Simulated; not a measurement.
Reaction (redistribution): `BB[SiH3]` + `O=C=N[SiH2]F` → `O=C=N[SiH3]` + `BB[SiH2]F`

Program: an electronic-structure code. Geometries: PBE0-D4/def2-TZVP. ΔE: electronic, gas phase. CCSD(T)/CBS adds triple-zeta CCSD(T) − MP2 to the extrapolated MP2 energy (def2 sets, frozen cores). DFT in def2-TZVPP. One conformer a species, not always the lowest.

| species | r2SCAN0 energy (Eh) |
| --- | --- |
| `BB[SiH3]` | -342.67540 |
| `O=C=N[SiH2]F` | -558.65772 |
| `O=C=N[SiH3]` | -459.34610 |
| `BB[SiH2]F` | -441.97989 |

Question: Work out ΔE.

Answer: ΔE = (-459.34610) + (-441.97989) − (-342.67540) − (-558.65772) = 0.00713 Eh = +18.7 kJ/mol. CCSD(T)/CBS gives +18.2 kJ/mol.

Largest T1 diagnostic among the species: 0.016.

Leaving LDA and LC-ωPBE aside and taking each functional with its dispersion term where it has one, the values, not all of them listed here, spread over 3.6 kJ/mol, from CAM-B3LYP-D4 to r2SCANh-D4. In def2-TZVPP, CCSD(T) changes the Hartree–Fock value by +5.3 kJ/mol (the triples alone add +1.0 kJ/mol) and MP2 changes it by +4.9 kJ/mol.

Wall-clock times of runs on species here: PBE0-D4/def2-TZVP vibrational analysis (4 runs), 47 s to 1.8 min each. They ran on 2 threads of Arm Neoverse V1 or Intel Xeon Platinum 8581C (where recorded). Some shared hosts; development build.
